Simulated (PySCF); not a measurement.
PySCF was given this input:
```python
from pyscf import gto, scf, dft, solvent

mol = gto.Mole()
mol.atom = '''
    Si    0.79388797    0.35786447   -0.75697685
    Cl    1.73683234    0.19744236    1.04440163
    Si   -1.33612925   -0.55959264   -0.64537585
    N    -2.33019624   -0.05776733    0.67351902
    H     0.85450507    1.79219770   -1.06462196
    H     1.69178604   -0.29449976   -1.71358235
    H    -2.10558469   -0.17249243   -1.83135875
    H    -1.30312366   -2.01992135   -0.51354302
    H    -2.70621473    0.87684881    0.67689742
    H    -2.05476619   -0.31008747    1.60968539
'''
mol.basis = '6-31g'
mol.verbose = 4
mol.build()

mf = dft.RKS(mol)
mf.xc = 'm062x'
mf = mf.PCM()
mf.with_solvent.method = 'IEF-PCM'
mf.with_solvent.eps = 8.93
mf.kernel()
mf.analyze()
```

Q: Give the total energy at the level M062X/6-31G, IEF-PCM(dichloromethane) (PySCF).

A: -1097.340157 Ha

Q: Give the dipole moment at the level M062X/6-31G, IEF-PCM(dichloromethane).

A: 2.47 D

Q: Predict the HOMO-LUMO gap from M062X/6-31G, IEF-PCM(dichloromethane).

A: 8.33 eV

Q: What HOMO energy does M062X/6-31G, IEF-PCM(dichloromethane) give?

A: -8.07 eV
